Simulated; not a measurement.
Input (B3LYP-D3(BJ)/def2-TZVP):

Input:
```yaml
crystal:
  periodic: [false, false, false]
  atoms:
    - {symbol: O, position_ang: [1.46123948, -0.00355716, -0.00430614]}
    - {symbol: Si, position_ang: [-0.02007070, 0.01991467, -0.00466454]}
    - {symbol: H, position_ang: [-1.46907516, 0.04285500, -0.00505183]}
basis:
  gaussian:
    orbitals: def2-TZVP
hamiltonian:
  xc: b3lyp
  dispersion: d3bj
total_charge: 1
relax: {f_tol: 0.002, max_steps: 150}
```

Output:

```
Functional definition: B3LYP
integrals: 0.01 GiB planned
456 factors; their error is unknown
mean field: 0.14 GiB planned
mean field evaluation 1: about -9906.5680 eV, gradient 1.2e2 eV
mean field evaluation 2: about -9699.1571 eV, gradient 2.1e2 eV
mean field evaluation 4: about -9931.8475 eV, gradient 8.5e0 eV
mean field evaluation 8: about -9931.9978 eV, gradient 2.0e-1 eV
mean field evaluation 16: about -9932.0265 eV, gradient 7.5e-5 eV
mean field -9932.02648027 eV, -364.9952409806 hartree, gradient 7.5e-5 eV, S^2 0.000000; 0 other end points of the search recorded, 0 dependent functions left out
the calculation of the forces begins
reference -9932.02666362 eV, -364.9952477185 hartree; 11, 11 occupied and 63, 63 virtual orbitals, 456 factors
relax step   1: F+E_penalty+E_count = -9932.08390143 eV  Δ(F+E_penalty+E_count) = +0.000e0 eV  max|allowed force component| = 5.994e-1 eV/Å  Δτ_max = 0.0000 Å  (29 SCF iters, accepted)
these checks for a lower state are left out or cut short: starts, cluster_reference, orbital_swaps, neighbouring_geometries, increment
integrals: 0.01 GiB planned
456 factors; their error is unknown
mean field: 0.14 GiB planned
mean field -9932.03634130 eV, -364.9956033667 hartree, gradient 1.6e-5 eV, S^2 0.000000; 0 other end points of the search recorded, 0 dependent functions left out
the calculation of the forces begins
reference -9932.03652481 eV, -364.9956101104 hartree; 11, 11 occupied and 63, 63 virtual orbitals, 456 factors
relax step   2: F+E_penalty+E_count = -9932.09368046 eV  Δ(F+E_penalty+E_count) = -9.779e-3 eV  max|allowed force component| = 2.350e-1 eV/Å  Δτ_max = 0.0154 Å  (30 SCF iters, accepted)
these checks for a lower state are left out or cut short: starts, cluster_reference, orbital_swaps, neighbouring_geometries, increment
integrals: 0.01 GiB planned
456 factors; their error is unknown
mean field: 0.14 GiB planned
mean field evaluation 32: about -9932.0378 eV, gradient 1.6e-5 eV
mean field -9932.03783856 eV, -364.9956583901 hartree, gradient 1.6e-5 eV, S^2 0.000000; 0 other end points of the search recorded, 0 dependent functions left out
the calculation of the forces begins
reference -9932.03802216 eV, -364.9956651372 hartree; 11, 11 occupied and 63, 63 virtual orbitals, 456 factors
relax step   3: F+E_penalty+E_count = -9932.09513259 eV  Δ(F+E_penalty+E_count) = -1.452e-3 eV  max|allowed force component| = 1.268e-2 eV/Å  Δτ_max = 0.0082 Å  (30 SCF iters, accepted)
these checks for a lower state are left out or cut short: starts, cluster_reference, orbital_swaps, neighbouring_geometries, increment
integrals: 0.01 GiB planned
456 factors; their error is unknown
mean field: 0.14 GiB planned
mean field -9932.03784160 eV, -364.9956585018 hartree, gradient 2.3e-5 eV, S^2 0.000000; 0 other end points of the search recorded, 0 dependent functions left out
the calculation of the forces begins
reference -9932.03802520 eV, -364.9956652489 hartree; 11, 11 occupied and 63, 63 virtual orbitals, 456 factors
relax step   4: F+E_penalty+E_count = -9932.09513422 eV  Δ(F+E_penalty+E_count) = -1.634e-6 eV  max|allowed force component| = 2.040e-4 eV/Å  Δτ_max = 0.0002 Å  (19 SCF iters, accepted)
integrals: 0.01 GiB planned
456 factors; their error is unknown
mean field: 0.14 GiB planned
mean field -9932.03784160 eV, -364.9956585018 hartree, gradient 2.3e-5 eV, S^2 0.000000; 1 other end points of the search recorded, 0 dependent functions left out
the calculation of the forces begins
reference -9932.03802520 eV, -364.9956652489 hartree; 11, 11 occupied and 63, 63 virtual orbitals, 456 factors
Total energy: -9932.09531782 eV, -364.9977707139 hartree
Atom 0 at     1.476968    -0.003805    -0.004299 Å, force     0.000180     0.000003     0.000011 eV/Å
Atom 1 at    -0.011979     0.019783    -0.004669 Å, force    -0.000204    -0.000008    -0.000022 eV/Å
Atom 2 at    -1.492895     0.043234    -0.005055 Å, force     0.000024     0.000005     0.000011 eV/Å
Dipole moment:    -1.210228     0.019172    -0.000300 e Å
```
